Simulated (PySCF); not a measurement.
PySCF input (PW6B95/def2-TZVPD):

```python
from pyscf import gto, scf, dft

mol = gto.M(
    atom='''
    Ge   -0.00000000    0.00000000   -0.00000000
    H    -0.88257558   -1.24273075   -0.02355332
    H    -0.63495431    1.38589484    0.00161732
    H     1.51752989   -0.14316410    0.02193600
    ''',
    basis='def2-tzvpd',
    charge=1,
    spin=0,
    verbose=4,
)

mf = dft.RKS(mol, xc='pw6b95').density_fit(auxbasis='def2-universal-jkfit')
mf.grids.level = 3
mf.conv_tol = 1e-9
mf.max_cycle = 100
mf.max_memory = 1500
mf.kernel()
if not mf.converged:
    mf = mf.newton()
    mf.kernel(mf.make_rdm1())
mf.analyze()
```

Output:

```
PySCF version 2.14.0

[INPUT] verbose = 4
[INPUT] num. atoms = 4
[INPUT] num. electrons = 34
[INPUT] charge = 1
[INPUT] spin (= nelec alpha-beta = 2S) = 0
[INPUT] symmetry False subgroup None
[INPUT] Mole.unit = angstrom
[INPUT] Symbol           X                Y                Z      unit          X                Y                Z       unit  Magmom
[INPUT]  1 Ge     0.000000000000   0.000000000000   0.000000000000 AA    0.000000000000   0.000000000000   0.000000000000 Bohr   0.0
[INPUT]  2 H     -0.882575580000  -1.242730750000  -0.023553320000 AA   -1.667826130429  -2.348420764075  -0.044509324124 Bohr   0.0
[INPUT]  3 H     -0.634954310000   1.385894840000   0.001617320000 AA   -1.199889747512   2.618961685048   0.003056291856 Bohr   0.0
[INPUT]  4 H      1.517529890000  -0.143164100000   0.021936000000 AA    2.867715877941  -0.270540939870   0.041453032268 Bohr   0.0

nuclear repulsion = 33.9259365769935
number of shells = 33
number of NR pGTOs = 139
number of NR cGTOs = 81
basis = def2-tzvpd
ecp = {}

******** <class 'pyscf.df.df_jk.DFRKS'> ********
method = DFRKS
initial guess = minao
damping factor = 0
level_shift factor = 0
DIIS = <class 'pyscf.scf.diis.CDIIS'>
diis_start_cycle = 1
diis_space = 8
diis_damp = 0
SCF conv_tol = 1e-09
SCF conv_tol_grad = None
SCF max_cycles = 100
direct_scf = False
XC library pyscf.dft.libxc version 7.1.2
    S. Lehtola, C. Steigemann, M. J. T. Oliveira, and M. A. L. Marques,  SoftwareX 7, 1–5 (2018)
XC functionals = pw6b95
    Y. Zhao and D. G. Truhlar,  J. Phys. Chem. A 109, 5656 (2005)
radial grids:
    Treutler-Ahlrichs [JCP 102, 346 (1995); DOI:10.1063/1.469408] (M4) radial grids

becke partition: Becke, JCP 88, 2547 (1988); DOI:10.1063/1.454033
pruning grids: <function nwchem_prune>
grids dens level: 3
symmetrized grids: False
atomic radii adjust function: <function treutler_atomic_radii_adjust>
small_rho_cutoff = 0
Set gradient conv threshold to 3.16228e-05
Initial guess from minao.
tot grids = 50064
******** <class 'pyscf.df.df.DF'> ********
auxbasis = def2-universal-jkfit
init E= -2078.99951981892
  HOMO = -0.367398635548831  LUMO = -0.134136810841373  gap/eV = 6.34738
cycle= 1 E= -2079.40232425347  delta_E= -0.403  |g|= 0.661  |ddm|= 1.58
  HOMO = -0.6778177151634  LUMO = -0.423970082453628  gap/eV = 6.90755
cycle= 2 E= -2079.40716154517  delta_E= -0.00484  |g|= 0.777  |ddm|= 0.837
  HOMO = -0.649520364495304  LUMO = -0.382500905151809  gap/eV = 7.26597
cycle= 3 E= -2079.45215669964  delta_E= -0.045  |g|= 0.0276  |ddm|= 0.423
  HOMO = -0.638418299297213  LUMO = -0.368949516851265  gap/eV = 7.33262
cycle= 4 E= -2079.45240638734  delta_E= -0.00025  |g|= 0.00583  |ddm|= 0.06
  HOMO = -0.638048358869592  LUMO = -0.369238093347176  gap/eV = 7.31470
cycle= 5 E= -2079.4524122728  delta_E= -5.89e-06  |g|= 0.000236  |ddm|= 0.00626
  HOMO = -0.638177591213248  LUMO = -0.369267974142732  gap/eV = 7.31740
cycle= 6 E= -2079.45241229282  delta_E= -2e-08  |g|= 2.91e-05  |ddm|= 0.000363
  HOMO = -0.63817273491195  LUMO = -0.369269229211978  gap/eV = 7.31724
cycle= 7 E= -2079.45241229301  delta_E= -1.86e-10  |g|= 7.99e-07  |ddm|= 6.35e-05
  HOMO = -0.638173016477891  LUMO = -0.369269402965647  gap/eV = 7.31724
Extra cycle  E= -2079.452412293  delta_E= 3.64e-12  |g|= 7.47e-07  |ddm|= 2.97e-06
converged SCF energy = -2079.452412293
**** SCF Summaries ****
Total Energy =                       -2079.452412293002908
Nuclear Repulsion Energy =              33.925936576993514
One-electron Energy =                -2953.374043241875825
Two-electron Energy =                  839.995694371879608
Two-electron Coulomb Energy =          920.886120157467417
DFT Exchange-Correlation Energy =      -80.890425785587865
HOMO-LUMO gap [eV] =                     7.317240029454581
**** MO energy ****
MO #1   energy= -399.876978546779  occ= 2
MO #2   energy= -50.3469196859676  occ= 2
MO #3   energy= -44.8305639683848  occ= 2
MO #4   energy= -44.824744004923   occ= 2
MO #5   energy= -44.824743993145   occ= 2
MO #6   energy= -6.62984446935548  occ= 2
MO #7   energy= -4.7944571631646   occ= 2
MO #8   energy= -4.7776842013875   occ= 2
MO #9   energy= -4.77768404609337  occ= 2
MO #10  energy= -1.58349670797662  occ= 2
MO #11  energy= -1.57795829000738  occ= 2
MO #12  energy= -1.57795817116673  occ= 2
MO #13  energy= -1.56594639150389  occ= 2
MO #14  energy= -1.56594624707903  occ= 2
MO #15  energy= -0.846030792899929 occ= 2
MO #16  energy= -0.638173680122009 occ= 2
MO #17  energy= -0.638173016477891 occ= 2
MO #18  energy= -0.369269402965647 occ= 0
MO #19  energy= -0.234458158348822 occ= 0
MO #20  energy= -0.172196234172012 occ= 0
MO #21  energy= -0.172195894118293 occ= 0
MO #22  energy= -0.140261905817134 occ= 0
MO #23  energy= -0.0998661665334426 occ= 0
MO #24  energy= -0.0998659025694972 occ= 0
MO #25  energy= -0.0719086943476936 occ= 0
MO #26  energy= -0.0719080743955246 occ= 0
MO #27  energy= -0.0222629635911638 occ= 0
MO #28  energy= 0.0132272915794492 occ= 0
MO #29  energy= 0.0132301984478523 occ= 0
MO #30  energy= 0.0215143071669006 occ= 0
MO #31  energy= 0.0465207143520807 occ= 0
MO #32  energy= 0.069328287120214  occ= 0
MO #33  energy= 0.0693296453571317 occ= 0
MO #34  energy= 0.0697132726113844 occ= 0
MO #35  energy= 0.134252873623014  occ= 0
MO #36  energy= 0.134252956297479  occ= 0
MO #37  energy= 0.135547306812619  occ= 0
MO #38  energy= 0.143074047906282  occ= 0
MO #39  energy= 0.143076021003506  occ= 0
MO #40  energy= 0.159697915086138  occ= 0
MO #41  energy= 0.246099850025683  occ= 0
MO #42  energy= 0.246103472374405  occ= 0
MO #43  energy= 0.272289342491018  occ= 0
MO #44  energy= 0.272290219532343  occ= 0
MO #45  energy= 0.28322370033056   occ= 0
MO #46  energy= 0.432609321429163  occ= 0
MO #47  energy= 0.432610243826546  occ= 0
MO #48  energy= 0.493804508451927  occ= 0
MO #49  energy= 0.729134378106979  occ= 0
MO #50  energy= 0.733401215452844  occ= 0
MO #51  energy= 0.733403068040435  occ= 0
MO #52  energy= 0.773494384388933  occ= 0
MO #53  energy= 0.811706795886982  occ= 0
MO #54  energy= 0.820299935369845  occ= 0
MO #55  energy= 0.820300503252628  occ= 0
MO #56  energy= 0.860795086429986  occ= 0
MO #57  energy= 0.860797604936944  occ= 0
MO #58  energy= 0.913177289667737  occ= 0
MO #59  energy= 0.913177609930608  occ= 0
MO #60  energy= 1.11520586997778   occ= 0
MO #61  energy= 1.50217316717226   occ= 0
MO #62  energy= 1.50217348603492   occ= 0
MO #63  energy= 1.54812593294862   occ= 0
MO #64  energy= 1.6353095653958    occ= 0
MO #65  energy= 1.63531092070201   occ= 0
MO #66  energy= 1.96714516456351   occ= 0
MO #67  energy= 2.12128263233463   occ= 0
MO #68  energy= 2.12128296030365   occ= 0
MO #69  energy= 2.18079248570203   occ= 0
MO #70  energy= 2.35841623106984   occ= 0
MO #71  energy= 2.45686588720433   occ= 0
MO #72  energy= 2.4568674990889    occ= 0
MO #73  energy= 2.45718648281469   occ= 0
MO #74  energy= 2.45718723012391   occ= 0
MO #75  energy= 2.57934664208913   occ= 0
MO #76  energy= 2.67152782067255   occ= 0
MO #77  energy= 2.67152794913867   occ= 0
MO #78  energy= 3.45264336821191   occ= 0
MO #79  energy= 4.02998653349618   occ= 0
MO #80  energy= 4.02998719419927   occ= 0
MO #81  energy= 5.45498994284443   occ= 0
 ** Mulliken pop on meta-lowdin orthogonal AOs  **
 ** Mulliken pop  **
pop of  0 Ge 1s           1.99998
pop of  0 Ge 2s           1.99971
pop of  0 Ge 3s           1.99899
pop of  0 Ge 4s           1.28424
pop of  0 Ge 5s           0.00943
pop of  0 Ge 6s           0.00116
pop of  0 Ge 7s           0.00023
pop of  0 Ge 2px          1.99996
pop of  0 Ge 2py          1.99996
pop of  0 Ge 2pz          1.99996
pop of  0 Ge 3px          1.99988
pop of  0 Ge 3py          1.99988
pop of  0 Ge 3pz          1.99979
pop of  0 Ge 4px          0.90050
pop of  0 Ge 4py          0.90065
pop of  0 Ge 4pz          0.00037
pop of  0 Ge 5px          0.02089
pop of  0 Ge 5py          0.02090
pop of  0 Ge 5pz          0.00009
pop of  0 Ge 6px          0.00069
pop of  0 Ge 6py          0.00069
pop of  0 Ge 6pz          0.00007
pop of  0 Ge 3dxy         1.99939
pop of  0 Ge 3dyz         1.99980
pop of  0 Ge 3dz^2        1.99935
pop of  0 Ge 3dxz         1.99980
pop of  0 Ge 3dx2-y2      1.99939
pop of  0 Ge 4dxy         0.00370
pop of  0 Ge 4dyz         0.00012
pop of  0 Ge 4dz^2        0.00119
pop of  0 Ge 4dxz         0.00012
pop of  0 Ge 4dx2-y2      0.00370
pop of  0 Ge 5dxy         0.00096
pop of  0 Ge 5dyz         0.00004
pop of  0 Ge 5dz^2        0.00076
pop of  0 Ge 5dxz         0.00004
pop of  0 Ge 5dx2-y2      0.00096
pop of  0 Ge 6dxy         0.00073
pop of  0 Ge 6dyz         0.00001
pop of  0 Ge 6dz^2        0.00011
pop of  0 Ge 6dxz         0.00001
pop of  0 Ge 6dx2-y2      0.00073
pop of  0 Ge 7dxy         0.00022
pop of  0 Ge 7dyz         0.00001
pop of  0 Ge 7dz^2        0.00018
pop of  0 Ge 7dxz         0.00001
pop of  0 Ge 7dx2-y2      0.00022
pop of  0 Ge 4f-3         0.00014
pop of  0 Ge 4f-2         0.00000
pop of  0 Ge 4f-1         0.00021
pop of  0 Ge 4f+0         0.00000
pop of  0 Ge 4f+1         0.00021
pop of  0 Ge 4f+2         0.00000
pop of  0 Ge 4f+3         0.00165
pop of  1 H 1s            0.93167
pop of  1 H 2s            0.00909
pop of  1 H 3s            0.00048
pop of  1 H 2px           0.00223
pop of  1 H 2py           0.00364
pop of  1 H 2pz           0.00002
pop of  1 H 3px           0.00147
pop of  1 H 3py           0.00082
pop of  1 H 3pz           0.00000
pop of  2 H 1s            0.93167
pop of  2 H 2s            0.00909
pop of  2 H 3s            0.00048
pop of  2 H 2px           0.00153
pop of  2 H 2py           0.00434
pop of  2 H 2pz           0.00002
pop of  2 H 3px           0.00179
pop of  2 H 3py           0.00051
pop of  2 H 3pz           0.00000
pop of  3 H 1s            0.93168
pop of  3 H 2s            0.00909
pop of  3 H 3s            0.00048
pop of  3 H 2px           0.00504
pop of  3 H 2py           0.00082
pop of  3 H 2pz           0.00002
pop of  3 H 3px           0.00018
pop of  3 H 3py           0.00211
pop of  3 H 3pz           0.00000
 ** Mulliken atomic charges  **
charge of    0Ge =      0.84827
charge of    1H =      0.05058
charge of    2H =      0.05058
charge of    3H =      0.05058

WARN: System has nonzero charge 1; the dipole moment is origin-dependent.
Location of origin: [0. 0. 0.]

Dipole moment(X, Y, Z, Debye): -0.00002,  0.00000,  0.00001
```
